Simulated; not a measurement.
Initial-state core-level shifts of neutral livermorium when its valence configuration changes from [Rn] 5f14 6d10 7s2 7p4. Method: Dirac Kohn-Sham, BLYP, spin-unpolarised, spherical densities, point nucleus; open shells fill j = l - 1/2 first; computed with a radial shooting solver on a logarithmic mesh with Libxc functionals. Shifts are changes of the shell-averaged eigenvalues in eV (positive: less bound).

valence                     2s       3p       4s       5p
5f14 6d9 7s2 7p5        -5.113   -5.093   -5.055   -4.971
5f14 6d10 7s1 7p5       -2.805   -2.797   -2.802   -2.791
5f14 6d8 7s2 7p6       -10.222  -10.174  -10.091   -9.905
5f13.5 6d10 7s2 7p4.5   -7.669   -8.207   -8.010   -7.155
5f13 6d10 7s2 7p5      -15.418  -16.502  -16.097  -14.348
5f14 6d9.5 7s2 7p4.5    -2.559   -2.550   -2.532   -2.492
5f14 6d10 7p6           -5.474   -5.456   -5.467   -5.442
5f12 6d10 7s2 7p6      -31.160  -33.361  -32.501  -28.846

Timing: 9 timed runs behind this took 0.25 to 0.27 s of wall time each (median 0.26 s), on one thread (processor not recorded).
